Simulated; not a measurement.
The gradient vanishes at this geometry of digermane (point group D3d).

```xyz
8

Ge    -1.2048     0.1194    -0.0208
Ge     1.2048    -0.1194     0.0208
H     -1.7730    -0.4172    -1.3447
H     -1.5980     1.5993     0.1165
H     -1.8401    -0.6656     1.1384
H      1.8408     0.6733    -1.1328
H      1.5983    -1.5983    -0.1261
H      1.7721     0.4085     1.3486
```
Charge 0, spin multiplicity 1.

**Question.** A frequency calculation with PBE0/def2-TZVP, restricted follows. What does it show?

**Answer.** Minimum. Harmonic wavenumbers (cm⁻¹): 106, 269, 359, 359, 559, 559 (the lowest ones).
